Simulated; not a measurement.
Reaction (ligand exchange at a Zn–F bond): `C[CH](C)[Zn][F]` + CH₃SH → `C[S][Zn][CH](C)C` + H–F

Program: an electronic-structure code. Geometries: PBE0-D4/def2-TZVP. ΔE: electronic, gas phase. CCSD(T)/CBS is the MP2 limit (def2-TZVPP, def2-QZVPP) plus CCSD(T) − MP2 in def2-TZVPP, frozen cores. This one scheme is used for every species. DFT in def2-TZVPP. HSE06 is defined as in plane-wave codes. Scalar relativity is left out up to krypton. Each species was taken in one conformer, which may not be the lowest.

`C[CH](C)[Zn][F]`:

```xyz
12

C    -1.116   -0.684    0.478
C     0.019   -0.158   -0.395
C     0.148    1.357   -0.281
Zn    1.698   -1.063   -0.032
F     3.219   -1.884    0.294
H    -1.271   -1.760    0.363
H    -0.937   -0.490    1.540
H    -2.059   -0.188    0.219
H    -0.209   -0.406   -1.439
H     0.911    1.765   -0.948
H     0.400    1.669    0.737
H    -0.803    1.842   -0.536
```

CH₃SH:

Z-matrix (Å, degrees):
```
C
S 1 1.806
H 1 1.089 2 111.5
H 1 1.089 2 111.5 3 -123.8
H 1 1.090 2 106.2 3 118.1
H 2 1.342 1 97.1 3 61.9
```

`C[S][Zn][CH](C)C`:

Cartesian coordinates in Å:
```
C 0.045 -2.851 -2.051
S 1.319 -1.570 -2.304
Zn 0.841 -0.131 -0.740
C 0.439 1.182 0.664
C -0.644 2.170 0.243
C 0.086 0.513 1.990
H -0.961 -2.457 -2.196
H 0.223 -3.621 -2.802
H 0.121 -3.309 -1.066
H 1.374 1.738 0.803
H -1.602 1.673 0.066
H -0.384 2.711 -0.671
H -0.815 2.918 1.028
H 0.877 -0.151 2.348
H -0.088 1.265 2.771
H -0.831 -0.080 1.915
```

H–F:

Cartesian coordinates in Å:
```
F -0.132 -0.331 -0.291
H 0.132 0.331 0.291
```

CCSD(T)/CBS gives 0.0 kJ/mol.

**Question.** Another level gave +12.7 kJ/mol. Which?
A. BLYP-D4/def2-TZVPP
B. CAM-B3LYP/def2-TZVPP
C. BHLYP-D4/def2-TZVPP
D. HSE06-D4/def2-TZVPP

**Answer.** A. BLYP-D4 12.7, BHLYP-D4 5.6, CAM-B3LYP 19.1, HSE06-D4 -3.3 kJ/mol.

Largest T1 diagnostic among the species: 0.014.

Leaving LDA and LC-ωPBE aside and taking each functional with its dispersion term where it has one, the values, not all of them listed here, spread over 17.4 kJ/mol, from HSE06-D4 to CAM-B3LYP-D4. LDA lies −6.7 kJ/mol from PBE without D4. From PBE to PBE0 (25 % exact exchange), in def2-TZVPP and without D4, ΔE moves by −5.8 kJ/mol. At CCSD(T), def2-SVP lies +11.7 kJ/mol from the extrapolated value and def2-TZVPP +2.0 kJ/mol.

Wall-clock times of runs on species here (2 to 16 atoms): CCSD(T)/def2-SVP single point (2 runs), 0.15 to 0.2 s each on 2 to 4 threads; BHLYP-D4/def2-TZVPP single point (4 runs), 0.2 to 6 s each on 2 to 8 threads, plus one NVIDIA H100 GPU for one of the runs; LC-wPBE/def2-TZVPP single point (3 runs), 0.4 to 5.5 s each on 2 to 8 threads, plus one NVIDIA H100 GPU for one of the runs; PBE0-D4/def2-TZVP vibrational analysis (4 runs), 1.2 s to 2.6 min each on 2 to 8 threads, plus one NVIDIA H100 GPU for one of the runs. They ran on Arm Neoverse V1 or Intel Xeon 6975P-C (where recorded). Some hosts and some GPUs were shared with other jobs. The program was a development build.
